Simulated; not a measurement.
Pu I, configuration [Rn] 5f3.5 6d2.5 7s2 (fractional occupations, a model configuration). Method: scalar-relativistic Kohn-Sham, LDA (Slater exchange, Perdew-Wang correlation), spin-unpolarised, spherical densities, finite nucleus; Fermi nuclear charge, rms radius 5.8948 fm; computed with a radial shooting solver on a logarithmic mesh with Libxc functionals.

Local quantities along the radius. ELF = 1/(1 + alpha^2) is the electron localisation function; alpha = (tau - tau_W)/tau_unif compares the Pauli kinetic energy density with that of the uniform gas; -r V(r) is the screened charge that the Kohn-Sham potential presents (atomic units); r v_xc is r times the local exchange-correlation potential (hartree bohr); s = |grad rho|/(2 (3 pi^2)^(1/3) rho^(4/3)) is the reduced gradient. tau is taken from the large components.

r (bohr),ELF,alpha,-r V(r),r v_xc,s
0.001004,1.000,0.02082,93.33,-0.1238,0.9357
0.001178,0.999,0.02256,93.21,-0.1396,0.8704
0.001382,0.999,0.02473,93.07,-0.1572,0.8151
0.001622,0.999,0.02745,92.91,-0.1765,0.7690
0.001903,0.999,0.03091,92.71,-0.1976,0.7314
0.002233,0.999,0.03539,92.49,-0.2207,0.7018
0.002621,0.998,0.04129,92.22,-0.2454,0.6798
0.003076,0.998,0.04921,91.92,-0.2718,0.6651
0.003581,0.996,0.05947,91.58,-0.2981,0.6578
0.004202,0.994,0.07456,91.18,-0.3267,0.6570
0.004931,0.991,0.09641,90.71,-0.3557,0.6632
0.005787,0.984,0.1290,90.17,-0.3843,0.6761
0.006791,0.969,0.1788,89.55,-0.4118,0.6950
0.007969,0.938,0.2571,88.84,-0.4373,0.7178
0.009352,0.873,0.3811,88.03,-0.4602,0.7394
0.01097,0.752,0.5737,87.11,-0.4805,0.7499
0.01278,0.590,0.8333,86.12,-0.4986,0.7339
0.01499,0.430,1.152,84.95,-0.5193,0.6703
0.01759,0.344,1.381,83.62,-0.5467,0.5535
0.02065,0.351,1.361,82.14,-0.5860,0.4162
0.02423,0.444,1.119,80.47,-0.6393,0.3153
0.02843,0.586,0.8409,78.61,-0.7031,0.2814
0.03337,0.700,0.6542,76.54,-0.7690,0.3049
0.03916,0.745,0.5853,74.25,-0.8267,0.3619
0.04558,0.712,0.6360,71.88,-0.8666,0.4257
0.05349,0.586,0.8400,69.15,-0.8918,0.4722
0.06277,0.419,1.177,66.19,-0.9111,0.4461
0.07367,0.351,1.361,63.01,-0.9491,0.3269
0.08645,0.439,1.129,59.60,-1.023,0.2168
0.1014,0.608,0.8028,56.00,-1.117,0.2145
0.119,0.702,0.6518,52.21,-1.192,0.2962
0.1397,0.654,0.7269,48.29,-1.218,0.4045
0.1626,0.465,1.073,44.48,-1.203,0.4560
0.1909,0.310,1.490,40.38,-1.202,0.3390
0.224,0.405,1.212,36.26,-1.281,0.1708
0.2628,0.625,0.7749,32.18,-1.402,0.1799
0.3084,0.716,0.6300,28.25,-1.475,0.3003
0.362,0.649,0.7361,24.60,-1.451,0.4505
0.4248,0.438,1.132,21.26,-1.357,0.5479
0.4985,0.310,1.493,18.20,-1.286,0.4512
0.5803,0.432,1.146,15.55,-1.301,0.3113
0.681,0.620,0.7823,13.00,-1.344,0.3385
0.7991,0.616,0.7888,10.71,-1.340,0.4569
0.9378,0.476,1.049,8.706,-1.284,0.5509
1.101,0.375,1.290,6.996,-1.224,0.5480
1.291,0.421,1.173,5.569,-1.193,0.5083
1.516,0.526,0.9489,4.392,-1.172,0.5505
1.779,0.536,0.9308,3.429,-1.128,0.6716
2.07,0.432,1.147,2.692,-1.061,0.8007
2.43,0.306,1.507,2.083,-0.9849,0.8821
2.851,0.268,1.651,1.626,-0.9240,0.8978
3.346,0.325,1.440,1.293,-0.8777,0.9541
3.927,0.410,1.199,1.046,-0.8259,1.154
4.608,0.429,1.153,0.8537,-0.7517,1.552
5.407,0.339,1.395,0.6907,-0.6506,2.244
6.346,0.179,2.143,0.5422,-0.5292,3.462
7.387,0.059,4.000,0.4101,-0.4065,5.575
8.669,0.010,9.729,0.2843,-0.2836,9.940
10.17,0.001,30.32,0.1796,-0.1795,19.36
11.94,0.000,122.6,0.1017,-0.1017,41.60

On this mesh the ELF has minima near r = 0.018, 0.074, 0.19, 0.50, 1.1, 2.9 bohr, which separate the shells, and maxima near 0.039 (0.74), 0.12 (0.70), 0.31 (0.72), 0.68 (0.62), 1.8 (0.54), 4.6 (0.43).

Cost: the calculation behind this took 0.17 s of wall time on one thread of Arm Neoverse V2. The host was shared, so the time is rough.
